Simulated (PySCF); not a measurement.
Trends in electronic spectra. Computed, not measured: TDDFT CAM-B3LYP/def2-SVPD, vertical, gas phase, core orbitals frozen in the response in PySCF. Geometries: GFN2-xTB; one conformer of each isolated species. Triplets are in the Tamm–Dancoff approximation. 'Strongest' means the level of largest summed f among the lowest 8 singlets; it needn't be the same kind of state in each.

**Question.** Rank by computed lowest singlet excitation energy, lowest first.
A. `O[Si@@H]1CC=CN1[SiH3]`
B. `CC[SiH2]CC`
C. `C[Si@@H](P)[Si@@H](O)O[SiH3]`
D. `COC[SiH2][SiH2]C#N`
E. `C[SiH2][Si@@H](C)[SiH2]N`
F. `C1=N[SiH2]SC1`
G. `[SiH2]1C[C@@]1([SiH3])NC=O`
H. `C=N[Si@H]1CC[SiH2]O1`

**Answer.** H (4.04 eV), F (4.64 eV), A (5.36 eV), G (5.59 eV), E (5.73 eV), C (5.93 eV), D (6.90 eV), B (7.73 eV).

```json
{"SMILES": "C=N[Si@H]1CC[SiH2]O1", "S1 (eV)": "4.04", "α (au)": "91.8", "LUMO (eV)": "0.21", "f (S1)": "0.000", "f (strongest)": "0.14", "S1 mainly": "H→L (96%)"}
{"SMILES": "C1=N[SiH2]SC1", "S1 (eV)": "4.64", "α (au)": "71.6", "LUMO (eV)": "0.35", "f (S1)": "0.001", "f (strongest)": "0.03", "S1 mainly": "H-1→L (96%)"}
{"SMILES": "O[Si@@H]1CC=CN1[SiH3]", "S1 (eV)": "5.36", "α (au)": "92.6", "LUMO (eV)": "0.89", "f (S1)": "0.005", "f (strongest)": "0.07", "S1 mainly": "H→L (79%)"}
{"SMILES": "O=CN[C@]1([SiH3])C[SiH2]1", "S1 (eV)": "5.59", "α (au)": "101.2", "LUMO (eV)": "0.63", "f (S1)": "0.216", "f (strongest)": "0.22", "S1 mainly": "H→L (85%)"}
{"SMILES": "C[SiH2][Si@@H](C)[SiH2]N", "S1 (eV)": "5.73", "α (au)": "118.9", "LUMO (eV)": "0.31", "f (S1)": "0.010", "f (strongest)": "0.16", "S1 mainly": "H→L (87%)"}
{"SMILES": "C[Si@@H](P)[Si@@H](O)O[SiH3]", "S1 (eV)": "5.93", "α (au)": "125.1", "LUMO (eV)": "0.48", "f (S1)": "0.007", "f (strongest)": "0.22", "S1 mainly": "H→L+1 (58%)"}
{"SMILES": "COC[SiH2][SiH2]C#N", "S1 (eV)": "6.90", "α (au)": "97.8", "LUMO (eV)": "0.39", "f (S1)": "0.008", "f (strongest)": "0.05", "S1 mainly": "H→L (53%)"}
{"SMILES": "CC[SiH2]CC", "S1 (eV)": "7.73", "α (au)": "76.7", "LUMO (eV)": "1.34", "f (S1)": "0.011", "f (strongest)": "0.08", "S1 mainly": "H→L (87%)"}
```

H and L stand for HOMO and LUMO.

Mean S1 by what the SMILES shows (count): single bonds only 6.46 eV (3); a double or triple bond but no aromatic ring 5.31 eV (5).

- `C=N[Si@H]1CC[SiH2]O1`: Löwdin shares by element: HOMO nitrogen 56%, carbon 16% or more, silicon 10% or more, hydrogen 6% or more; LUMO carbon 41% or more, nitrogen 32%, hydrogen 14% or more.
- `C1=N[SiH2]SC1`: Löwdin shares by element: HOMO sulfur 70%, carbon 11% or more, silicon 9%; LUMO carbon 45%, nitrogen 32%, silicon 7% (atoms not listed hold the other 15%).
- `O[Si@@H]1CC=CN1[SiH3]`: Löwdin shares by element: HOMO carbon 55%, nitrogen 28% (atoms not listed hold the other 18%); LUMO silicon 34%, oxygen 24%, hydrogen 15% or more (atoms not listed hold the other 28%).
- `O=CN[C@]1([SiH3])C[SiH2]1`: Löwdin shares by element: HOMO carbon 35% or more, silicon 21% or more, nitrogen 16% (atoms not listed hold the other 28%); LUMO silicon 34% or more, hydrogen 20% or more, carbon 9% or more (atoms not listed hold the other 37%).
- `C[SiH2][Si@@H](C)[SiH2]N`: Löwdin shares by element: HOMO nitrogen 41%, silicon 28% or more, hydrogen 11% or more (atoms not listed hold the other 19%); LUMO silicon 48%, carbon 6% or more (atoms not listed hold the other 46%).
- `C[Si@@H](P)[Si@@H](O)O[SiH3]`: Löwdin shares by element: HOMO phosphorus 50%, silicon 26% or more, oxygen 5% or more (atoms not listed hold the other 19%); LUMO silicon 35% or more, oxygen 24% (atoms not listed hold the other 42%).
- `COC[SiH2][SiH2]C#N`: Löwdin shares by element: HOMO oxygen 58%, carbon 20% or more, hydrogen 5% or more (atoms not listed hold the other 17%); LUMO silicon 48%, carbon 14% or more, nitrogen 12% (atoms not listed hold the other 26%).
- `CC[SiH2]CC`: Löwdin shares by element: HOMO carbon 53% or more, silicon 20% (atoms not listed hold the other 28%); LUMO carbon 30% or more, silicon 21% (atoms not listed hold the other 50%).

Timing: 8 timed runs behind this (TDDFT CAM-B3LYP/def2-SVPD; inputs of 10 to 19 atoms) took 36 s to 2.4 min of wall time each (median 92 s), on one thread of various AMD EPYC, Arm Neoverse and Intel Xeon processors (where recorded). Some hosts were shared, so the times are rough.
